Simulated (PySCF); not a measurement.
Species: Rh(SiH3)(CO)4, C4H3O4RhSi (singlet state).
Cartesian coordinates in Å at the PBE0-D3(BJ)/def2-SVP level; atoms count from 1:
```xyz
13
C4H3O4RhSi angstrom
Rh     0.0110   -0.0010   -0.6290
Si     0.0102   -0.0114    1.8161
H      0.7206    1.1859    2.3617
H      0.6913   -1.2310    2.3495
H     -1.3864    0.0030    2.3507
C      0.0093    0.0084   -2.5831
O      0.0051    0.0137   -3.7192
C      1.9349   -0.0147   -0.4051
O      3.0661   -0.0222   -0.2644
C     -0.9570    1.6566   -0.3857
O     -1.5367    2.6250   -0.2262
C     -0.9746   -1.6501   -0.3984
O     -1.5631   -2.6141   -0.2444
```

The closed-shell ground state was solved at several levels (PySCF, density fitting, gas phase). Atoms past krypton carry effective core potentials; spin–orbit coupling is left out.

| level | basis functions | HOMO (eV) | LUMO (eV) | gap (eV) | dipole (D) |
| --- | --- | --- | --- | --- | --- |
| B3LYP/pcSseg-1 (def2-TZVP on Rh) | 215 | -7.40 | -1.48 | 5.92 | 0.73 |
| B3LYP/def2-SVPD | 254 | -7.40 | -1.50 | 5.90 | 0.73 |

Estimate the row for PBE0/pcSseg-1 (def2-TZVP on Rh), a basis of 215 functions; the other rows only guide the guess.

HOMO -7.64 eV, LUMO -1.26 eV, gap 6.38 eV, dipole 0.75 D.

Over all these levels, which gives the widest orbital gap and which the narrowest?

PBE0/pcSseg-1 (def2-TZVP on Rh) (global hybrid, 25 % exact exchange) has the widest, 6.38 eV, and B3LYP/def2-SVPD (global hybrid, 20 % exact exchange) the narrowest, 5.90 eV. Functional and basis both differ between the two, so the spread mixes both effects.

How far do the dipole and the HOMO energy spread over the levels?

The dipole runs from 0.73 to 0.75 D (mean 0.74 D) and the HOMO from -7.64 to -7.40 eV.

Wall-clock times with 13 atoms in the input: B3LYP/pcSseg-1 Rh:def2-TZVP NMR shielding, 38 s; PBE0/pcSseg-1 Rh:def2-TZVP NMR shielding, 56 s; TDDFT B3LYP/def2-SVPD, 6.3 min. They ran on one thread of Arm Neoverse V1. The times give a sense of scale, and aren't a controlled comparison. The hosts were shared with other jobs, which can slow a run.
